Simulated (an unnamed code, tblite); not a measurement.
Removing and adding an electron: Mg(CN)2 (MgC2N2). The state is a singlet with charge 0. Geometry: PBE0-D4/def2-SVP. The unnamed code, gas phase; energy differences of separate SCF runs; the oxidised species was run as a doublet alone; the reduced species was run as a doublet alone.

```
atom    x (Å)    y (Å)    z (Å)
 Mg1  -0.0049  -0.0045  -0.0029
  C2   0.0585   1.0530  -1.7376
  N3   0.0947   1.6627  -2.7274
  C4  -0.0614  -1.0556   1.7360
  N5  -0.0870  -1.6557   2.7320
```

The xTB rows come from tblite. Correlated methods freeze 5 core orbitals; core or outer-core shells of Mg are correlated, in sets that lack core-valence functions.

```tsv
level	−HOMO (eV)	vertical IE (eV)	−LUMO (eV)	vertical EA (eV)	HOMO–LUMO gap (eV)	IE − EA (eV)	remarks
GFN1-xTB	12.54	15.80	7.82	4.48	4.71	11.31	–
GFN2-xTB	10.79	14.35	7.81	4.67	2.98	9.68	–
HF/def2-TZVPP	–	10.98	–	–	–	–	–
PBE-D4/def2-TZVP	8.11	11.05	2.60	–	5.50	–	–
PBE-D4/def2-TZVPD	8.14	–	2.64	0.67	5.50	–	HOMO above zero (-1 doublet)
r2SCAN-D4/def2-TZVP	8.50	11.30	2.26	–	6.24	–	–
r2SCAN-D4/def2-TZVPD	8.52	–	2.29	0.66	6.23	–	HOMO above zero (-1 doublet)
PBE0-D4/def2-TZVP	9.79	11.78	1.86	–	7.93	–	–
PBE0-D4/def2-TZVPD	9.81	–	1.89	0.59	7.91	–	HOMO above zero (-1 doublet)
MP2/def2-TZVPP	–	13.04	–	–	–	–	–
CCSD/def2-TZVPP	–	12.49	–	–	–	–	–
CCSD(T)/def2-TZVPP	–	12.65	–	–	–	–	–
```

   A HOMO above zero means that the electron is unbound at that level or that self-interaction error raises the level; the energy of removing that electron tells which. Raw xTB energy differences between charge states are shifted by several eV; the methods need an empirical correction for them.

Cost (inputs of 5 atoms) on AMD EPYC 7B13, for example: CCSD(T)/def2-TZVPP single point in the unnamed code (2 runs), 20 s to 2.8 min each on 4 threads. The hosts were shared, so the times are rough. The unnamed code was a development build.
